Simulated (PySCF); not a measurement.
Method used: core-valence-separated Tamm–Dancoff BHandHLYP/aug-pcX-1 (pcseg-1 on H) in PySCF, non-relativistic, gas phase, PBE0-D3(BJ)/def2-SVP geometry. The energies are unshifted.

Main lines of an unknown, eV (oscillator strength): C K: 282.2 (0.057), 282.3 (0.057), 282.7 (0.101), 285.5 (0.018), 285.8 (0.020); N K: 399.2 (0.013), 400.0 (0.007), 400.1 (0.033), 401.2 (0.008), 401.7 (0.005). Listed: the first five lines at most of each edge with a tenth or more of its strongest line's intensity; roots within 0.03 eV on the same or equivalent atoms are summed. Only the lowest roots were sought, and the top ones are left out.

**Question.** Which candidate gives them?
A. `N[C@@H]1C=C[C@H]2C[C@@H]12`
B. `N[C@H]1C=CC=CC1`
C. `c1(ccc([nH]1)C)C`
D. `Cc1cccn1C`

**Answer.** B. 

- `N[C@H]1C=CC=CC1`: C K: 282.2 (0.057), 282.3 (0.057), 282.7 (0.101), 285.5 (0.018), 285.8 (0.020); N K: 399.2 (0.013), 400.0 (0.007), 400.1 (0.033), 401.2 (0.008), 401.7 (0.005). First C line listed at 282.2 eV, hole on the alkene CH carbon (1s→π*); first N line listed at 399.2 eV, hole on the primary amine nitrogen.
- `N[C@@H]1C=C[C@H]2C[C@@H]12`: C K: 282.6 (0.057), 282.8 (0.063), 285.6 (0.017), 285.7 (0.018), 285.7 (0.008); N K: 399.2 (0.013), 400.1 (0.030), 400.6 (0.013), 401.1 (0.006), 401.7 (0.008). First C line listed at 282.6 eV, hole on the alkene CH carbon (1s→π*); first N line listed at 399.2 eV, hole on the primary amine nitrogen.
- `Cc1ccc(C)[nH]1`: C K: 283.9 (0.110), 284.4 (0.128), 285.4 (0.025), 285.5 (0.014), 286.1 (0.048); N K: 400.2 (0.037), 400.5 (0.021), 402.6 (0.006), 402.9 (0.004). First C line listed at 283.9 eV, hole on the aromatic CH carbon; first N line listed at 400.2 eV, hole on the pyrrole-type nitrogen (1s→π*).
- `Cc1cccn1C`: C K: 283.8 (0.050), 284.0 (0.062), 284.3 (0.059), 284.4 (0.066), 285.4 (0.012); N K: 400.2 (0.039), 402.5 (0.009), 403.4 (0.005). First C line listed at 283.8 eV, hole on the aromatic CH carbon (1s→π*); first N line listed at 400.2 eV, hole on the pyrrole-type nitrogen (1s→π*).

One conformer each; other structures than these candidates weren't tested.

Conformer computed: `[NH2:1][C@H:2]1[CH:3]=[CH:4][CH:5]=[CH:6][CH2:7]1`: H–N1–C2–C3 176°, H–N1–C2–C3 -67°.

Time and hardware: 4 timed runs behind this (inputs of 16 atoms) took 55 to 94 s of wall time each, on one thread (processor not recorded).
